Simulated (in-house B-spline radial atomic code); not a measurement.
The outermost shell (largest non-relativistic mean radius) with and without relativity; Dirac values are averaged over j. Computed with a B-spline radial code for spherical atoms: non-relativistic Hartree-Fock and Dirac-Hartree-Fock, averages of the configuration (point nuclei without relativity, finite nuclei with it).

For ions that NIST doesn't list, the configuration is carried over from the isoelectronic series.

```json
{"ion": "N4+", "configuration": "[He] 2s1", "outermost shell": "2s", "radius non-relativistic (bohr)": "1.0525", "radius Dirac (bohr)": "1.0517", "radius change (%)": "-0.074735", "level non-relativistic (eV)": "-97.712", "level Dirac (eV)": "-97.777", "spin-orbit splitting (eV)": "-"}
{"ion": "O4+", "configuration": "[He] 2s2", "outermost shell": "2s", "radius non-relativistic (bohr)": "0.93594", "radius Dirac (bohr)": "0.93503", "radius change (%)": "-0.097072", "level non-relativistic (eV)": "-111.314", "level Dirac (eV)": "-111.41", "spin-orbit splitting (eV)": "-"}
{"ion": "Al4+", "configuration": "[He] 2s2 2p5", "outermost shell": "2s", "radius non-relativistic (bohr)": "0.60183", "radius Dirac (bohr)": "0.60013", "radius change (%)": "-0.28266", "level non-relativistic (eV)": "-199.295", "level Dirac (eV)": "-199.9", "spin-orbit splitting (eV)": "-"}
{"ion": "Cl4+", "configuration": "[Ne] 3s2 3p1", "outermost shell": "3p", "radius non-relativistic (bohr)": "1.456", "radius Dirac (bohr)": "1.4549", "radius change (%)": "-0.076529", "level non-relativistic (eV)": "-66.967", "level Dirac (eV)": "-66.982", "spin-orbit splitting (eV)": "0.19558"}
{"ion": "Ti4+", "configuration": "[Ne] 3s2 3p6", "outermost shell": "3p", "radius non-relativistic (bohr)": "1.0334", "radius Dirac (bohr)": "1.0316", "radius change (%)": "-0.17586", "level non-relativistic (eV)": "-99.343", "level Dirac (eV)": "-99.421", "spin-orbit splitting (eV)": "0.77194"}
{"ion": "Cr4+", "configuration": "[Ar] 3d2", "outermost shell": "?", "radius non-relativistic (bohr)": "?", "radius Dirac (bohr)": "?", "radius change (%)": "?", "level non-relativistic (eV)": "?", "level Dirac (eV)": "?", "spin-orbit splitting (eV)": "?"}
{"ion": "Fe4+", "configuration": "[Ar] 3d4", "outermost shell": "3d", "radius non-relativistic (bohr)": "0.91146", "radius Dirac (bohr)": "0.91449", "radius change (%)": "0.33186", "level non-relativistic (eV)": "-75.156", "level Dirac (eV)": "-74.763", "spin-orbit splitting (eV)": "0.18885"}
{"ion": "Cu4+", "configuration": "[Ar] 3d7", "outermost shell": "?", "radius non-relativistic (bohr)": "?", "radius Dirac (bohr)": "?", "radius change (%)": "?", "level non-relativistic (eV)": "?", "level Dirac (eV)": "?", "spin-orbit splitting (eV)": "?"}
{"ion": "Re4+", "configuration": "[Xe] 4f14 5d3", "outermost shell": "5d", "radius non-relativistic (bohr)": "1.5748", "radius Dirac (bohr)": "1.5964", "radius change (%)": "1.3711", "level non-relativistic (eV)": "-53.439", "level Dirac (eV)": "-52.042", "spin-orbit splitting (eV)": "1.0974"}
{"ion": "Np4+", "configuration": "[Rn] 5f3", "outermost shell": "6p", "radius non-relativistic (bohr)": "1.7752", "radius Dirac (bohr)": "1.6899", "radius change (%)": "-4.8048", "level non-relativistic (eV)": "-63.005", "level Dirac (eV)": "-66.298", "spin-orbit splitting (eV)": "11.517"}
{"ion": "Sg4+", "configuration": "[Rn] 5f14 6d2", "outermost shell": "?", "radius non-relativistic (bohr)": "?", "radius Dirac (bohr)": "?", "radius change (%)": "?", "level non-relativistic (eV)": "?", "level Dirac (eV)": "?", "spin-orbit splitting (eV)": "?"}
{"ion": "Rg4+", "configuration": "[Rn] 5f14 6d5 7s2", "outermost shell": "7s", "radius non-relativistic (bohr)": "2.5769", "radius Dirac (bohr)": "2.1188", "radius change (%)": "-17.78", "level non-relativistic (eV)": "-41.967", "level Dirac (eV)": "-52.383", "spin-orbit splitting (eV)": "-"}
{"ion": "Lv4+", "configuration": "[Rn] 5f14 6d10 7s2", "outermost shell": "7s", "radius non-relativistic (bohr)": "2.377", "radius Dirac (bohr)": "1.8628", "radius change (%)": "-21.632", "level non-relativistic (eV)": "-45.700", "level Dirac (eV)": "-61.267", "spin-orbit splitting (eV)": "-"}
{"ion": "Og4+", "configuration": "[Rn] 5f14 6d10 7s2 7p2", "outermost shell": "7p", "radius non-relativistic (bohr)": "2.4347", "radius Dirac (bohr)": "2.2462", "radius change (%)": "-7.7418", "level non-relativistic (eV)": "-43.763", "level Dirac (eV)": "-47.431", "spin-orbit splitting (eV)": "14.022"}
```

Problem. Fill in the row of Cr4+.

Solution. outermost shell: 3d; radius non-relativistic (bohr): 1.0115; radius Dirac (bohr): 1.0148; radius change (%): 0.32709; level non-relativistic (eV): -68.814; level Dirac (eV): -68.485; spin-orbit splitting (eV): 0.11202.

Problem. Fill in the row of Cu4+.

Solution. outermost shell: 3d; radius non-relativistic (bohr): 0.79592; radius Dirac (bohr): 0.79864; radius change (%): 0.34147; level non-relativistic (eV): -84.269; level Dirac (eV): -83.764; spin-orbit splitting (eV): 0.36988.

Problem. Fill in the row of Sg4+.

Solution. outermost shell: 6d; radius non-relativistic (bohr): 1.8424; radius Dirac (bohr): 1.8914; radius change (%): 2.6609; level non-relativistic (eV): -47.510; level Dirac (eV): -45.172; spin-orbit splitting (eV): 1.6539.

Timing: 28 timed runs behind this took 0.02 to 2.2 s of wall time each (median 0.23 s), on one thread (processor not recorded).
